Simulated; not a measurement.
Total energies of C₂H₃CuF₃N⁻ (relaxed from a model of [CuF3(NCMe)]-, whose bonding it doesn't keep) from the program at PBE-D4/def2-TZVPD, gas phase (1 Eh = 27.2114 eV = 2625.5 kJ/mol). The reference geometry is relaxed at PBE-D4/def2-SVPD.

```xyz
10

Cu   -0.5409    1.1007   -1.8247
F    -0.9575   -0.6995   -1.9835
F    -0.8058    1.9904   -3.4213
F     0.0885    2.2512   -0.5136
N    -0.0186   -1.6033    3.2320
C     0.1909   -1.1497    2.1721
C     0.4530   -0.5879    0.8577
H     1.4948   -0.8052    0.5522
H     0.3187    0.5156    0.8452
H    -0.2231   -1.0124    0.0840
```

```json
{"state": "charge -1 doublet", "geometry": "reference", "energy (Eh)": "-2072.46835"}
{"state": "charge 0 triplet", "geometry": "reference", "energy (Eh)": "-2072.26788"}
{"state": "charge 0 triplet", "geometry": "relaxed at PBE-D4/def2-SVPD", "energy (Eh)": "-2072.28001"}
```

Question: Work out the vertical ionisation energy to the triplet.

Answer: E(charge 0 triplet) − E(charge -1 doublet) = -2072.26788 − (-2072.46835) = 0.20047 Eh = 5.46 eV. For comparison, −ε of the highest occupied level of the spin that leaves is 1.94 eV at this level, 3.52 eV less.

Question: How much does the charge 0 triplet relax, and what is the adiabatic ionisation energy?

Answer: Relaxation: -2072.26788 − (-2072.28001) = 0.01213 Eh = 0.33 eV. Adiabatic ionisation energy: 0.18834 Eh = 5.12 eV, without zero-point energy.

Timing: 3 timed runs behind this (PBE-D4/def2-TZVPD single point; inputs of 10 atoms) took 7 to 8 s of wall time each, on 4 threads of Arm Neoverse V2. Launch command: `dft run in.yaml --threads 4 --pin off --events-out ev --progress --plain --max-ram 4787MiB`. The hosts were shared, so the times are rough. The program was a development build.
